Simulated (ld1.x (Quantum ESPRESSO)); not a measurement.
**thulium (Tm): ultrasoft pseudisation with LDA (PZ), scalar-relativistic reference atom.**

thulium (Tm), ultrasoft, made with ld1.x (Quantum ESPRESSO) 7.5 (LDA (PZ), scalar-relativistic). Core [Kr] 4d10, reference 4f13 5s2 5p6 5d0 6s2 6p0. Waves: 5s (bound): rcut 0.35, rcutus 0.45 bohr; 6s (bound): rcut 0.35, rcutus 0.45 bohr; 5p (bound): rcut 2.50, rcutus 2.65 bohr; 6p (bound, empty): rcut 2.50, rcutus 2.65 bohr; 5d (bound, empty): rcut 2.30, rcutus 2.55 bohr; 5d channel at 0.25 Ry: rcut 2.30, rcutus 2.55 bohr; 4f (bound): rcut 1.10, rcutus 1.35 bohr; 4f channel at 1.35 Ry: rcut 1.10, rcutus 1.35 bohr. Local part: all-electron potential smoothed inside 1.95 bohr (lloc = -2). Core correction: Bessel-smoothed model core, default radius (core density twice the valence density). Augmentation charge: built from norm-conserving waves at rcut, not smoothed further.

All-electron outer shells of the reference configuration (LDA (PZ), scalar-relativistic, ld1.x):

```
shell  level (eV)  outermost node (bohr)  outermost maximum (bohr)
   4p     -325.67                   0.26                      0.49
   4d     -171.45                   0.24                      0.50
   5s      -53.54                   0.59                      1.10
   5p      -27.05                   0.64                      1.26
   6s       -4.04                   1.49                      3.25
   4f       -3.31                      –                      0.49
   6p       -1.17                   1.84                      4.67
   5d       -0.95                   0.72                      2.12
```

**Question.** Is a potential produced?

**Answer.** No. ld1.x (Quantum ESPRESSO) 7.5 stopped with "run_pseudo: Errors in PS-KS equation": the pseudo-atom solver did not find the valence states with the expected number of nodes, which is the usual sign of a ghost state. The 5s radius of 0.35 bohr lies inside the outermost node of the all-electron wave at 0.59 bohr. Before that it printed "Warning: n=1, l=0 expected 0 nodes, found 2".

Time and hardware: the run behind this lasted 1.5 s of wall time on one thread (processor not recorded).
